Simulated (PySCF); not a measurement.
# Ionisation energy of Ra⁸³⁺ by level of theory

Ra⁸³⁺ [He] 2s2 2p1 (2P) → Ra⁸⁴⁺ [He] 2s2 (1S), as a difference of total energies. All numbers are calculated (PySCF 2.14, scalar relativity by spin-free X2C-1e, in an uncontracted even-tempered set (18 s from 68 bohr⁻², ratio 2.2; 13 p from 88 bohr⁻², ratio 2.2; 5 d from 320 bohr⁻², ratio 2.4; 5 f from 490 bohr⁻², ratio 2.4; 4 g from 730 bohr⁻², ratio 2.4)). Correlated levels: nothing frozen; virtual orbitals above 40 to 60 times the deepest correlated orbital energy dropped. The calculations carry no spin-orbit coupling.

```json
{"method": "UHF", "ionisation energy (eV)": "26050.1"}
{"method": "LDA", "ionisation energy (eV)": "26036.1"}
{"method": "PBE", "ionisation energy (eV)": "26052.6"}
{"method": "PBE0", "ionisation energy (eV)": "26052.2"}
{"method": "r2SCAN", "ionisation energy (eV)": "26057.3"}
{"method": "BP86", "ionisation energy (eV)": "26056.1"}
{"method": "TPSSh", "ionisation energy (eV)": "26058.0"}
{"method": "MP2 (all electrons)", "ionisation energy (eV)": "26050.3"}
{"method": "SCS-MP2 (all electrons)", "ionisation energy (eV)": "26050.1"}
```

A first-order spin-orbit estimate (lowest level to lowest level, LS coupling) adds 1958.5 eV.

For this ion Breit and QED terms and the two-electron picture change, all absent here, outweigh the differences among the correlated methods.

First order in ζ underestimates the shift of j = l − 1/2 levels at high Z.

For comparison: 28370 ± 190 eV (theoretical estimate listed by NIST; NIST Atomic Spectra Database, ionization energies).
